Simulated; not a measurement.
C2H6O, charge +1, doublet, geometry from GFN2-xTB (a state made from the parent by changing its charge; the spin is typed, not shown lowest).

The input:
Input:
```yaml
crystal:
  periodic: [false, false, false]
  atoms:
    - {symbol: C, position_ang: [-1.19094099, 0.21781448, 0.23891101]}
    - {symbol: C, position_ang: [0.04803833, -0.35349676, -0.35038744]}
    - {symbol: O, position_ang: [1.25579202, 0.08279295, 0.05695778]}
    - {symbol: H, position_ang: [-2.07977452, -0.23626278, -0.19233691]}
    - {symbol: H, position_ang: [-1.24684479, 1.30540147, 0.09704701]}
    - {symbol: H, position_ang: [-1.22243436, 0.08766083, 1.32894051]}
    - {symbol: H, position_ang: [0.06353667, -1.47789509, -0.28739423]}
    - {symbol: H, position_ang: [0.03999364, -0.30342599, -1.47551328]}
    - {symbol: H, position_ang: [1.25660309, 0.77627164, 0.74245322]}
basis:
  gaussian:
    orbitals: 6-31G
total_charge: 1
magnetization: {spin_polarized: true, initial_magnetization: 1}
correlation: {method: ccsd}
```

Question: Estimate the total energy that CCSD/6-31G returns for this input.

Answer: -153.9772 Eh

Question: What is the computed SCF-reference <S^2> (CCSD/6-31G)?

Answer: 0.765

Question: What MP2 correlation energy does CCSD/6-31G give?

Answer: -0.2783 Eh

Question: Estimate the coupled-cluster correlation energy (without the perturbative part) that CCSD/6-31G returns for this input.

Answer: -0.3201 Eh
